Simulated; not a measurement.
The numbers below are computed, except where a source is named.
Ti6+, configuration [Ne] 3s1 3p(1/2: 2, 3/2: 3) (not the ground configuration). Level of theory: Dirac Kohn-Sham, BLYP, spin-unpolarised, spherical densities, finite nucleus; Fermi nuclear charge, rms radius 3.5921 fm (a radial shooting solver on a logarithmic mesh with Libxc functionals).

Unscreened Slater integrals over Kohn-Sham orbitals (cm^-1). Large and small components are both included.

| integral | value |
|---|---|
| F0(3p3/2,3p3/2) | 204260 |
| F2(3p3/2,3p3/2) | 103770 |
| F0(3p3/2,3p1/2) | 204850 |
| G2(3p3/2,3p1/2) | 104010 |
| F0(3p3/2,3s1/2) | 207520 |
| G1(3p3/2,3s1/2) | 138500 |
| F0(3p3/2,2p3/2) | 274770 |
| F2(3p3/2,2p3/2) | 57815 |
| G0(3p3/2,2p3/2) | 23314 |
| G2(3p3/2,2p3/2) | 24327 |
| F0(3p1/2,3p1/2) | 205450 |
| F0(3p1/2,3s1/2) | 208140 |
| G1(3p1/2,3s1/2) | 138810 |
| F0(3p1/2,2p3/2) | 276200 |
| G2(3p1/2,2p3/2) | 24314 |
| F0(3s1/2,3s1/2) | 211120 |
| F0(3s1/2,2p3/2) | 278880 |
| G1(3s1/2,2p3/2) | 24470 |
| F0(2p3/2,2p3/2) | 692200 |
| F2(2p3/2,2p3/2) | 324790 |

Timing: the run behind this took 0.06 s of wall time on one thread (processor not recorded).
